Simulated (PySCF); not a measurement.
Constitutional and geometric isomers with formula C3H5N. All species are isolated molecules in the gas phase. One relaxed conformer stands for each flexible species; it need not be the lowest. Strings in code marks are SMILES.

Method: PBE-D3(BJ)/def2-TZVP // B3LYP-D3(BJ)/def2-TZVP (PySCF). 

```json
[
 {"species": "`C1=NCC1`", "HOMO (eV)": "-5.92", "LUMO (eV)": "-1.25"},
 {"species": "`[H]/N=C\\C=C` (C–C–C–N torsion 180°)", "HOMO (eV)": "-6.17", "LUMO (eV)": "-2.42"},
 {"species": "`NC1=CC1`", "HOMO (eV)": "-4.73", "LUMO (eV)": "–"},
 {"species": "`C#CCN`", "HOMO (eV)": "…", "LUMO (eV)": "-0.36"},
 {"species": "`C=CN=C` (C–C–N–C torsion 180°)", "HOMO (eV)": "-6.10", "LUMO (eV)": "-2.26"},
 {"species": "`C#CNC`", "HOMO (eV)": "-5.01", "LUMO (eV)": "…"}
]
```

Question: Complete the blanks.

Answer: 
- `C#CCN`, HOMO (eV): -5.62
- `C#CNC`, LUMO (eV): -0.06
